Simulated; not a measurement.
Species: Bh3+. Configuration: [Rn] 5f13.5 6d4 7s0.5 (fractional occupations, a model configuration).

Method: scalar-relativistic Kohn-Sham, SCAN, spin-polarised, spherical densities, finite nucleus; open shells are filled with parallel spins first (spin-orbit coupling, left out, can overturn this in heavy ions); meta-GGA in the generalised Kohn-Sham scheme; Fermi nuclear charge, rms radius 5.97 fm (estimated from 0.836 A^(1/3) + 0.57 fm); computed with a radial shooting solver on a logarithmic mesh with Libxc functionals.

Energy parts (eV):
| part | energy |
|---|---|
| total | -1128822.19 |
| kinetic | 1439861.11 |
| electron-nucleus | -2956425.77 |
| Hartree | 404758.03 |
| exchange-correlation | -17015.55 |

Orbitals (lengths in bohr, moments of r in powers of bohr):
| orbital | occ. | eigenvalue (eV) | <1/r> | <r^4> | <r> | <r^2> |
|---|---|---|---|---|---|---|
| 1s up | 1 | -170063.9 | 166.9 | 8.310e-08 | 0.01069 | 0.0001649 |
| 1s down | 1 | -170063.9 | 166.9 | 8.310e-08 | 0.01069 | 0.0001649 |
| 2s up | 1 | -33927.90 | 39.45 | 0.00001043 | 0.04481 | 0.002410 |
| 2s down | 1 | -33927.80 | 39.45 | 0.00001043 | 0.04481 | 0.002410 |
| 2p up | 3 | -26296.91 | 29.47 | 0.00001161 | 0.04411 | 0.002396 |
| 2p down | 3 | -26296.80 | 29.47 | 0.00001161 | 0.04411 | 0.002396 |
| 3s up | 1 | -9013.272 | 14.22 | 0.0003682 | 0.1164 | 0.01557 |
| 3s down | 1 | -9013.154 | 14.22 | 0.0003682 | 0.1164 | 0.01557 |
| 3p up | 3 | -6957.003 | 11.51 | 0.0005119 | 0.1246 | 0.01807 |
| 3p down | 3 | -6956.856 | 11.51 | 0.0005118 | 0.1246 | 0.01807 |
| 3d up | 5 | -5579.472 | 10.43 | 0.0004086 | 0.1146 | 0.01534 |
| 3d down | 5 | -5579.289 | 10.43 | 0.0004086 | 0.1146 | 0.01534 |
| 4s up | 1 | -2535.518 | 6.224 | 0.006954 | 0.2489 | 0.06989 |
| 4s down | 1 | -2535.308 | 6.223 | 0.006954 | 0.2489 | 0.06989 |
| 4p up | 3 | -1867.454 | 5.198 | 0.01072 | 0.2754 | 0.08611 |
| 4p down | 3 | -1867.292 | 5.198 | 0.01072 | 0.2754 | 0.08611 |
| 4d up | 5 | -1340.191 | 4.664 | 0.01311 | 0.2846 | 0.09301 |
| 4d down | 5 | -1339.986 | 4.664 | 0.01311 | 0.2845 | 0.09300 |
| 4f up | 7 | -833.3313 | 4.312 | 0.01243 | 0.2721 | 0.08554 |
| 4f down | 7 | -833.0704 | 4.312 | 0.01242 | 0.2721 | 0.08552 |
| 5s up | 1 | -648.2565 | 2.913 | 0.1058 | 0.4974 | 0.2764 |
| 5s down | 1 | -647.4349 | 2.914 | 0.1058 | 0.4973 | 0.2763 |
| 5p up | 3 | -430.1875 | 2.433 | 0.1851 | 0.5687 | 0.3626 |
| 5p down | 3 | -429.3579 | 2.433 | 0.1850 | 0.5687 | 0.3626 |
| 5d up | 5 | -242.2197 | 2.070 | 0.3314 | 0.6466 | 0.4737 |
| 5d down | 5 | -241.4066 | 2.071 | 0.3300 | 0.6462 | 0.4731 |
| 5f up | 7 | -69.8959 | 1.588 | 1.131 | 0.8227 | 0.7967 |
| 5f down | 6.5 | -68.8093 | 1.595 | 1.082 | 0.8173 | 0.7843 |
| 6s up | 1 | -129.6299 | 1.278 | 2.161 | 1.053 | 1.236 |
| 6s down | 1 | -127.9673 | 1.285 | 2.123 | 1.049 | 1.226 |
| 6p up | 3 | -75.9231 | 0.9843 | 5.490 | 1.317 | 1.939 |
| 6p down | 3 | -73.5590 | 0.9935 | 5.255 | 1.305 | 1.905 |
| 6d up | 4 | -33.9202 | 0.6810 | 23.52 | 1.852 | 3.890 |
| 7s up | 0.5 | -33.5095 | 0.5268 | 57.63 | 2.409 | 6.426 |

The highest occupied level is 7s up at -33.509 eV. Spin moment in Bohr magnetons: 5. The spin density at the nucleus is 549.6 e/bohr^3 (1s 0.6, 2s -3.1, 3s -3.2, 4s 20.8, 5s -22.0, 6s -110.8, 7s 667.3). The electron density at the nucleus is 2.565e+07 e/bohr^3 (large components only). Summed over all electrons, <r^2> = 54.00 bohr^2, which gives a Langevin (diamagnetic) susceptibility term of -42.8 x 10^-6 cm^3/mol.

Empty levels of this run are not shown, since the potential may be unsettled where no density lies.

The run behind this took 0.31 s (wall time) on one thread (processor not recorded).
